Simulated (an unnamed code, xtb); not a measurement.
One start relaxed at several levels (xtb for GFN2-xTB, else the unnamed code in def2-SVP; the unnamed code runs restricted): Ga(Et)3 (intended: SMILES C[CH2][Ga]([CH2]C)[CH2]C), reference geometry (rough xTB geometry).

```xyz
22

Ga     0.3137     0.0901    -0.0739
C     -0.1038     1.3513    -1.6771
C     -1.5948     1.3782    -2.0249
H      0.4798     1.0338    -2.5506
H      0.2299     2.3689    -1.4382
H     -2.1874     1.6632    -1.1535
H     -1.9295     0.3957    -2.3570
H     -1.8021     2.0957    -2.8212
C      2.1873    -0.8059     0.0661
C      2.9650    -0.3154     1.2937
H      2.7654    -0.5943    -0.8427
H      2.0828    -1.8966     0.1250
H      2.4047    -0.5154     2.2091
H      3.1404     0.7593     1.2344
H      3.9322    -0.8150     1.3729
C     -1.1239    -0.2735     1.3845
C     -2.1753    -1.2869     0.9137
H     -1.6276     0.6579     1.6699
H     -0.6371    -0.6575     2.2906
H     -1.7063    -2.2406     0.6644
H     -2.6931    -0.9237     0.0258
H     -2.9203    -1.4694     1.6889
```
Charge 0, spin multiplicity 1.

PBE started from a stationary point reached with GFN2-xTB; PBE0 started from a stationary point reached with GFN2-xTB. Bonds are judged by distance (1.2 times the sum of covalent radii, 1.32 for bridging hydrogen, 1.5 where pieces are held stiffly; atoms across a flat four-ring of two O, N, S or halogen bridges, and doubly bridged s-block atoms, are not joined).

```json
[
 {"level": "GFN2-xTB", "first stationary point": "very flat minimum (lowest mode 10 cm⁻¹; its symmetry is not resolved)", "lowering from it (kcal/mol)": "0.0", "final structure": "same bonds", "point group": "C1", "C–C bonds (Å)": "1.531 to 1.535", "C–Ga bonds (Å)": "2.075 to 2.080", "C–H bonds (Å)": "1.091 to 1.098", "lowest mode (cm⁻¹)": "10", "rough cost (core-s, shared machine)": "-"},
 {"level": "PBE", "first stationary point": "very flat minimum (lowest mode 15 cm⁻¹; its symmetry is not resolved)", "lowering from it (kcal/mol)": "0.0", "final structure": "same bonds", "point group": "C1", "C–C bonds (Å)": "1.533 to 1.540", "C–Ga bonds (Å)": "2.005 to 2.008", "C–H bonds (Å)": "1.110 to 1.114", "lowest mode (cm⁻¹)": "15", "rough cost (core-s, shared machine)": "1000 (from a pre-relaxed start)"},
 {"level": "PBE0", "first stationary point": "very flat minimum (lowest mode 20 cm⁻¹; its symmetry is not resolved)", "lowering from it (kcal/mol)": "0.0", "final structure": "same bonds", "point group": "C1", "C–C bonds (Å)": "(withheld)", "C–Ga bonds (Å)": "(withheld)", "C–H bonds (Å)": "(withheld)", "lowest mode (cm⁻¹)": "20", "rough cost (core-s, shared machine)": "2000 (from a pre-relaxed start)"}
]
```

Problem. Estimate the withheld PBE0 entries.

Solution. 
- PBE0, C–C bonds (Å): 1.525 to 1.531
- PBE0, C–Ga bonds (Å): 1.989 to 1.992
- PBE0, C–H bonds (Å): 1.102 to 1.106
